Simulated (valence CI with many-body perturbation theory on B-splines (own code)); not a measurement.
E1 transitions of Cm LXXXIII

Computed by relativistic CI+MBPT: four valence electrons over a frozen Dirac-Fock core [Ne], radial functions for each j: 11 s, 11 p, 9 d, 7 f, 5 g, 2 h, 1 i, with the one-electron correlation potential Σ1 (screened to all orders), the two-electron term Σ2, the three-electron term Σ3, Breit, model QED; selected single and double excitations, second order for the rest (own B-spline code, finite nucleus).

No measured spectrum was set against this ion. As an estimate, large intervals hold to a few tenths of a per cent, small ones and those within an open d or f shell to about a per cent.

Lines 101 to 150 of 279 in falling wavelength, among levels below 3595.0 eV, chosen from the strongest by gf and those to the six lowest levels. Wavelengths and rates use the calculated energies. Electric multipoles are in the length gauge, E1 and E2 with the static RPA response of the core. Weak lines are less certain than strong ones. Lines between different terms over intervals too small for the method are left out, as are lines whose strength nearly cancels. The highest levels of a list are the least certain.

Levels are named by their leading jj configuration (3d3/2^4 stands for four electrons in 3d with j = 3/2), which in mixed levels can hold well under half, so a name can repeat and another be missing. Letters in brackets count levels of one name in rising energy.

| λ vac (Å) | Upper | Lower | A (s⁻¹) | S (a.u.) with core polarisation | S without |
| --- | --- | --- | --- | --- | --- |
| 20.32 | (3s 3p1/2 3p3/2 3d5/2) J=2 [c] | (3s 3p1/2 3p3/2^2) J=2 [b] | 4.23e+11 | 8.76e-03 | 8.84e-03 |
| 20.31 | (3s 3p1/2 3p3/2 3d5/2) J=1 [b] | (3s 3p1/2 3p3/2^2) J=0 | 7.22e+11 | 8.96e-03 | 9.04e-03 |
| 20.29 | (3s 3p1/2 3p3/2 3d5/2) J=3 [d] | (3s 3p1/2 3p3/2^2) J=2 [b] | 1.34e+12 | 3.85e-02 | 3.89e-02 |
| 20.18 | (3s^2 3p3/2 3d5/2) J=3 | (3s^2 3p3/2^2) J=2 | 2.17e+12 | 6.16e-02 | 6.22e-02 |
| 20.13 | (3s^2 3d3/2 3d5/2) J=4 | (3s^2 3p3/2 3d3/2) J=3 | 1.22e+12 | 4.41e-02 | 4.45e-02 |
| 20.05 | (3s 3p1/2 3p3/2 3d5/2) J=4 [c] | (3s 3p1/2 3p3/2^2) J=3 | 9.80e+11 | 3.51e-02 | 3.54e-02 |
| 19.90 | (3s 3p1/2 3p3/2 3d5/2) J=3 [b] | (3s 3p1/2 3p3/2^2) J=2 [a] | 1.97e+11 | 5.36e-03 | 5.41e-03 |
| 19.83 | (3s 3p1/2^2 3d5/2) J=2 | (3s 3p1/2^2 3p3/2) J=2 | 1.66e+11 | 3.20e-03 | 3.23e-03 |
| 19.79 | (3s 3p1/2 3p3/2 3d5/2) J=1 [a] | (3s 3p1/2 3p3/2^2) J=2 [a] | 1.63e+11 | 1.87e-03 | 1.89e-03 |
| 19.67 | (3s^2 3p3/2 3d5/2) J=1 | (3s^2 3p3/2^2) J=2 | 1.68e+11 | 1.90e-03 | 1.91e-03 |
| 19.37 | (3s 3p1/2 3p3/2 3d5/2) J=3 [d] | (3s 3p1/2 3p3/2^2) J=3 | 1.05e+11 | 2.63e-03 | 2.66e-03 |
| 19.30 | (3s 3p1/2 3p3/2 3d5/2) J=3 [c] | (3s 3p1/2 3p3/2^2) J=2 [a] | 2.46e+11 | 6.11e-03 | 6.17e-03 |
| 12.39 | (3s^2 3p3/2^2) J=2 | (3s^2 3p1/2 3d3/2) J=2 | 2.32e+09 | 1.09e-05 | 1.10e-05 |
| 12.26 | (3s^2 3p3/2^2) J=2 | (3s 3p1/2^2 3p3/2) J=1 | 2.17e+10 | 9.86e-05 | 9.97e-05 |
| 11.93 | (3s^2 3p3/2^2) J=0 | (3s 3p1/2^2 3p3/2) J=1 | 1.96e+10 | 1.64e-05 | 1.66e-05 |
| 11.89 | (3s^2 3p3/2^2) J=2 | (3s 3p1/2^2 3p3/2) J=2 | 7.60e+09 | 3.15e-05 | 3.18e-05 |
| 8.184 | (3s 3p1/2 3p3/2 3d3/2) J=2 [a] | (3s^2 3p1/2 3d3/2) J=2 | 4.12e+11 | 5.57e-04 | 5.63e-04 |
| 8.163 | (3s 3p1/2 3p3/2^2) J=2 [a] | (3s^2 3p1/2 3p3/2) J=2 | 1.01e+11 | 1.35e-04 | 1.37e-04 |
| 8.146 | (3s 3p1/2 3p3/2 3d5/2) J=2 [a] | (3s^2 3p1/2 3d5/2) J=2 | 2.74e+12 | 3.66e-03 | 3.70e-03 |
| 8.132 | (3s 3p1/2 3p3/2 3d3/2) J=1 [a] | (3s^2 3p1/2 3d3/2) J=2 | 2.65e+11 | 2.11e-04 | 2.14e-04 |
| 8.127 | (3s 3p1/2 3p3/2 3d3/2) J=2 [a] | (3s 3p1/2^2 3p3/2) J=1 | 6.61e+11 | 8.76e-04 | 8.85e-04 |
| 8.100 | (3s 3p1/2 3p3/2^2) J=2 [a] | (3s^2 3p1/2 3p3/2) J=1 | 5.31e+12 | 6.96e-03 | 7.04e-03 |
| 8.091 | (3s 3p1/2 3p3/2 3d3/2) J=0 | (3s 3p1/2^2 3p3/2) J=1 | 2.44e+11 | 6.39e-05 | 6.45e-05 |
| 8.089 | (3s 3p1/2 3p3/2 3d3/2) J=2 [c] | (3s^2 3p1/2 3d3/2) J=1 | 1.82e+12 | 2.37e-03 | 2.40e-03 |
| 8.088 | (3s 3p1/2 3p3/2 3d3/2) J=3 [a] | (3s^2 3p1/2 3d3/2) J=2 | 2.87e+11 | 5.24e-04 | 5.30e-04 |
| 8.076 | (3s 3p1/2 3p3/2 3d3/2) J=1 [a] | (3s 3p1/2^2 3p3/2) J=1 | 2.96e+07 | 2.31e-08 | 2.32e-08 |
| 8.020 | (3s 3p1/2 3p3/2 3d5/2) J=3 [b] | (3s^2 3p1/2 3d5/2) J=3 | 2.72e+12 | 4.86e-03 | 4.91e-03 |
| 8.017 | (3s 3p1/2 3p3/2^2) J=3 | (3s^2 3p1/2 3p3/2) J=2 | 3.73e+12 | 6.65e-03 | 6.72e-03 |
| 8.012 | (3s 3p1/2 3d3/2^2) J=2 [a] | (3s 3p1/2^2 3d3/2) J=2 | 1.06e+12 | 1.34e-03 | 1.36e-03 |
| 7.989 | (3s 3p1/2 3p3/2 3d5/2) J=4 [b] | (3s^2 3p1/2 3d5/2) J=3 | 1.66e+12 | 3.77e-03 | 3.81e-03 |
| 7.973 | (3p1/2^2 3p3/2^2) J=2 | (3s^2 3p1/2 3d3/2) J=2 | 5.13e+11 | 6.41e-04 | 6.49e-04 |
| 7.963 | (3s 3p1/2 3p3/2 3d5/2) J=2 [b] | (3s^2 3p1/2 3d5/2) J=3 | 3.43e+12 | 4.27e-03 | 4.32e-03 |
| 7.962 | (3s 3p1/2 3p3/2 3d3/2) J=2 [a] | (3s 3p1/2^2 3p3/2) J=2 | 5.46e+10 | 6.80e-05 | 6.85e-05 |
| 7.926 | (3s 3p1/2 3p3/2 3d3/2) J=2 [d] | (3s^2 3p1/2 3d3/2) J=1 | 1.36e+13 | 1.67e-02 | 1.69e-02 |
| 7.920 | (3s 3p1/2 3p3/2 3d5/2) J=3 [c] | (3s^2 3p1/2 3d5/2) J=3 | 1.00e+12 | 1.72e-03 | 1.75e-03 |
| 7.920 | (3p1/2^2 3p3/2^2) J=2 | (3s 3p1/2^2 3p3/2) J=1 | 6.94e+12 | 8.50e-03 | 8.60e-03 |
| 7.913 | (3s 3p1/2 3p3/2 3d3/2) J=1 [a] | (3s 3p1/2^2 3p3/2) J=2 | 4.07e+11 | 2.98e-04 | 3.02e-04 |
| 7.903 | (3s 3p1/2 3p3/2 3d5/2) J=3 [c] | (3s^2 3p1/2 3d5/2) J=2 | 1.50e+13 | 2.56e-02 | 2.59e-02 |
| 7.903 | (3s 3p1/2 3p3/2 3d5/2) J=4 [c] | (3s^2 3p1/2 3d5/2) J=3 | 9.14e+12 | 2.00e-02 | 2.03e-02 |
| 7.899 | (3s 3p1/2 3p3/2 3d3/2) J=1 [d] | (3s^2 3p1/2 3d3/2) J=1 | 4.83e+12 | 3.52e-03 | 3.56e-03 |
| 7.898 | (3s 3p1/2 3p3/2^2) J=0 | (3s^2 3p1/2 3p3/2) J=1 | 5.69e+12 | 1.38e-03 | 1.40e-03 |
| 7.875 | (3s^2 3d3/2^2) J=0 [a] | (3s^2 3p1/2 3d3/2) J=1 | 1.04e+13 | 2.50e-03 | 2.52e-03 |
| 7.873 | (3s 3p1/2 3p3/2 3d3/2) J=2 [b] | (3s^2 3p1/2 3d3/2) J=2 | 7.98e+12 | 9.62e-03 | 9.72e-03 |
| 7.871 | (3s 3p1/2 3p3/2 3d3/2) J=3 [a] | (3s 3p1/2^2 3p3/2) J=2 | 4.69e+11 | 7.91e-04 | 8.00e-04 |
| 7.869 | (3s 3p1/2 3p3/2^2) J=2 [b] | (3s^2 3p1/2 3p3/2) J=2 | 1.03e+13 | 1.24e-02 | 1.25e-02 |
| 7.868 | (3s 3p1/2 3p3/2 3d5/2) J=1 [b] | (3s^2 3p1/2 3d5/2) J=2 | 6.07e+12 | 4.38e-03 | 4.42e-03 |
| 7.852 | (3s 3p1/2 3d3/2^2) J=3 | (3s 3p1/2^2 3d3/2) J=2 | 2.06e+12 | 3.45e-03 | 3.48e-03 |
| 7.851 | (3s 3p1/2^2 3p3/2) J=1 | (3s^2 3p1/2^2) J=0 | 4.93e+12 | 3.53e-03 | 3.57e-03 |
| 7.848 | (3s 3p1/2 3p3/2^2) J=1 [a] | (3s^2 3p1/2 3p3/2) J=2 | 3.45e+07 | 2.47e-08 | 2.79e-08 |
| 7.827 | (3p1/2^2 3p3/2 3d3/2) J=1 | (3s 3p1/2^2 3d3/2) J=2 | 3.19e+12 | 2.26e-03 | 2.29e-03 |

Time and hardware: the run behind this needed 3.8 min of wall time on one thread of Arm Neoverse V1. The host was shared with other jobs, which can slow a run.
